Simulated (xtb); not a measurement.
Here is a job for xtb.
```
$ xtb mol.xyz --gfn 2 --chrg 0 --uhf 0 --json

# file mol.xyz
20

C     -3.89440677     0.59454652    -0.33914431
C     -2.68001968    -0.31588928    -0.20491072
C     -1.38482384     0.48734588    -0.11951388
C     -0.17218977    -0.42092200     0.01524335
O      1.00033746     0.39177182     0.08275542
C      2.16802990    -0.25184192     0.17766581
C      3.31561892     0.72248799     0.23727749
O      2.26799694    -1.44948390     0.20894184
H     -3.81830555     1.20228703    -1.23782775
H     -4.80696323     0.00670346    -0.39843415
H     -3.96943663     1.25962206     0.51805895
H     -2.78316202    -0.93130463     0.69123698
H     -2.63196905    -0.98823606    -1.06403610
H     -1.41976689     1.15834622     0.74057834
H     -1.26798427     1.09989802    -1.01525903
H     -0.23298041    -1.03303909     0.92249391
H     -0.08587689    -1.09870449    -0.84185072
H      3.18703026     1.38072010     1.09268432
H      3.31828247     1.33210993    -0.66271262
H      4.25120428     0.17893113     0.32178314
```

### Question
Estimate the partial charges in atom order that GFN2-xTB in xtb returns for this input.

### Answer
C1 -0.11, C2 -0.06, C3 -0.07, C4 0.08, O5 -0.27, C6 0.36, C7 -0.15, O8 -0.41, H9 0.04, H10 0.04, H11 0.04, H12 0.04, H13 0.04, H14 0.05, H15 0.05, H16 0.05, H17 0.05, H18 0.08, H19 0.08, H20 0.08

### Question
Estimate the total energy that GFN2-xTB returns for this input.

### Answer
-27.1157 Eh

### Question
Predict the HOMO-LUMO gap from GFN2-xTB.

### Answer
5.17 eV

### Question
Estimate the dipole moment that GFN2-xTB returns for this input.

### Answer
2.62 D
